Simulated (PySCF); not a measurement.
NICS in rings of unrelated molecules.

NICS = −σ at a ghost point: NICS(0) at the centroid of the ring atoms, NICS(1) 1 Å to either side along the normal of their mean plane, zz for the tensor component along that normal. Level: GIAO PBE0/pcSseg-1 (PySCF, non-relativistic, gas phase) on the GFN2-xTB geometries, one conformer each. Atom numbers follow the mapped SMILES.

Question: Order these rings by mean NICS(1)zz, lowest (most negative) first (ppm).
A. ring C2–Si4–C5–C6 in `[SiH3:1][C:2]1([SiH3:3])[SiH2:4][CH:5]=[C:6]1[CH:7]1[CH2:8][CH2:9]1`
B. ring N4–C5–C6–N7–Si8 in `[CH3:1][CH2:2][CH2:3][N:4]1[CH2:5][CH2:6][NH:7][SiH2:8]1`
C. ring C2–C3–C4–C5–C8 in `[CH2:1]=[C:2]1[CH:3]=[CH:4][C:5]([CH2:6][NH2:7])=[C:8]1[CH2:9][NH2:10]`
D. ring C5–C6–C7–C8–S9 in `[CH3:1][CH2:2][P@@H:3](=[S:4])[c:5]1[cH:6][cH:7][cH:8][s:9]1`
E. ring C2–C3–C4 in `[F:1][C@@H:2]1[CH2:3][C@H:4]1[F:5]`
F. ring C4–C5–C6 in `[CH3:1][C:2](=[O:3])[C@@H:4]1[CH2:5][C@H:6]1[NH:7][CH:8]=[O:9]`
G. ring C2–C7–C8 in `[CH3:1][C:2]1([Si:3]([CH3:4])([NH2:5])[NH2:6])[CH2:7][CH2:8]1`

Answer: D (-26.0), G (-24.4), F (-21.1), E (-17.1), B (-2.8), C (-1.4), A (4.1).

```json
{"SMILES": "CC[P@@H](=S)c1cccs1", "ring": "5-membered ring with S; formal bonds all aromatic", "NICS(0)": "-11.8", "NICS(1)": "-11.3", "NICS(1)zz": "-26.0", "HOMA": "0.81", "rms pucker (Å)": "0.00", "ring atoms with four or more neighbours": "0"}
{"SMILES": "CC1([Si](C)(N)N)CC1", "ring": "3-membered carbocycle; formal bonds all single", "NICS(0)": "-45.8", "NICS(1)": "-9.0", "NICS(1)zz": "-24.4", "HOMA": "–", "rms pucker (Å)": "0.00", "ring atoms with four or more neighbours": "3"}
{"SMILES": "CC(=O)[C@@H]1C[C@H]1NC=O", "ring": "3-membered carbocycle; formal bonds all single", "NICS(0)": "-41.9", "NICS(1)": "-8.1", "NICS(1)zz": "-21.1", "HOMA": "–", "rms pucker (Å)": "0.00", "ring atoms with four or more neighbours": "3"}
{"SMILES": "F[C@@H]1C[C@H]1F", "ring": "3-membered carbocycle; formal bonds all single", "NICS(0)": "-34.0", "NICS(1)": "-7.9", "NICS(1)zz": "-17.1", "HOMA": "–", "rms pucker (Å)": "0.00", "ring atoms with four or more neighbours": "3"}
{"SMILES": "CCCN1CCN[SiH2]1", "ring": "5-membered ring with 2 N and Si; formal bonds all single", "NICS(0)": "-7.8", "NICS(1)": "-2.9", "NICS(1)zz": "-2.8", "HOMA": "–", "rms pucker (Å)": "0.14", "ring atoms with four or more neighbours": "3"}
{"SMILES": "C=C1C=CC(CN)=C1CN", "ring": "5-membered carbocycle; formal bonds 2 double, 3 single", "NICS(0)": "1.2", "NICS(1)": "-3.1", "NICS(1)zz": "-1.4", "HOMA": "-0.09", "rms pucker (Å)": "0.00", "ring atoms with four or more neighbours": "0"}
{"SMILES": "[SiH3]C1([SiH3])[SiH2]C=C1C1CC1", "ring": "4-membered ring with Si; formal bonds 1 double, 3 single", "NICS(0)": "-0.4", "NICS(1)": "-2.0", "NICS(1)zz": "4.1", "HOMA": "–", "rms pucker (Å)": "0.00", "ring atoms with four or more neighbours": "2"}
```

NICS(0) gives another order. The isotropic NICS(1) gives another order. HOMA uses Krygowski's 1993 parameters; it is left out where a ring has a four-coordinate atom, a triple bond, no multiple bond or a kind of bond without parameters. NICS(1) and NICS(1)zz are means over the two faces.

Timing: 7 timed runs behind this (PBE0/pcSseg-1 NMR shielding; inputs of 9 to 23 atoms) took 8 s to 4.3 min of wall time each (median 74 s), on one thread of various Arm Neoverse and Intel Xeon processors (where recorded). Some machines were shared, so the times are rough.
